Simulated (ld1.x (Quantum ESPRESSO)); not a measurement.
## Building the PAW potential for calcium (LDA (PZ), scalar-relativistic).

ld1.x (Quantum ESPRESSO) 7.5 input, shortened:

```
&input
   title='Ca', zed=20., rel=1, dft='PZ', iswitch=3,
   config='[Ar] 3d0 4s1.5 4p0.5'
 /
 &inputp
   pseudotype=3, lpaw=.true., tm=.true., lloc=-1, rcloc=2.25,
   nlcc=.true., new_core_ps=.true., rcore=1.65,
   which_augfun='PSQ', rmatch_augfun=1.35
 /
6
3S  1  0   2.00   0.00  1.55  1.85  0.0
4S  2  0   1.50   0.00  1.55  1.85  0.0
3P  2  1   6.00   0.00  2.10  2.65  0.0
4P  3  1   0.50   0.00  2.10  2.65  0.0
3D  3  2   0.00   0.00  1.50  2.05  0.0
3D  3  2   0.00   0.25  1.50  2.05  0.0
 &test
   configts(1)='3s2 3p6 3d0 4s1.5 4p0.5'
 /
```

**Question.** Is a potential produced?

**Answer.** No. ld1.x (Quantum ESPRESSO) 7.5 stopped with "new_paw_hamiltonian: negative rho": the spherical valence density built from the smooth waves and the augmentation charge turned negative at some radius.

Timing: the calculation behind this lasted 0.14 s of wall time on one thread (processor not recorded).
